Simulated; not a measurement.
All-electron atom: Yb LI in [Ar] 3d1.5 4d0.5 (fractional occupations, a model configuration). Calculated with a radial shooting solver on a logarithmic mesh with Libxc functionals: scalar-relativistic Kohn-Sham, BLYP, spin-polarised, spherical densities, finite nucleus; open shells are filled with parallel spins first (spin-orbit coupling, left out, can overturn this in heavy ions); Fermi nuclear charge, rms radius 5.3108 fm.

Unscreened Slater integrals over Kohn-Sham orbitals (eV). They are taken over the spin-up orbitals.

F0(4d,4d): 64.881
F2(4d,4d): 32.802
F4(4d,4d): 22.435
F0(4d,3d): 81.998
F2(4d,3d): 26.262
F4(4d,3d): 13.569
G0(4d,3d): 8.0622
G2(4d,3d): 10.692
G4(4d,3d): 8.5704
F0(4d,3p): 79.411
F2(4d,3p): 26.451
G1(4d,3p): 6.8635
G3(4d,3p): 7.0834
F0(4d,3s): 79.052
G2(4d,3s): 7.0064
F0(3d,3d): 138.82
F2(3d,3d): 71.895
F4(3d,3d): 46.544
F0(3d,3p): 128.34
F2(3d,3p): 61.558
G1(3d,3p): 64.895
G3(3d,3p): 43.697
F0(3d,3s): 126.94
G2(3d,3s): 49.851
F0(3p,3p): 122.31
F2(3p,3p): 61.225
F0(3p,3s): 120.97
G1(3p,3s): 78.463
F0(3s,3s): 119.97

Derived for the open shells (J is the average intra-shell exchange parameter used in DFT+U). 3d: Racah B = F2/49 - 5 F4/441 = 0.9395 eV, C = 35 F4/441 = 3.694 eV, C/B = 3.93, F4/F2 = 0.647, J = (F2 + F4)/14 = 8.460 eV. 4d: Racah B = F2/49 - 5 F4/441 = 0.4151 eV, C = 35 F4/441 = 1.781 eV, C/B = 4.29, F4/F2 = 0.684, J = (F2 + F4)/14 = 3.946 eV.

The calculation behind this took 0.12 s on one thread (processor not recorded).
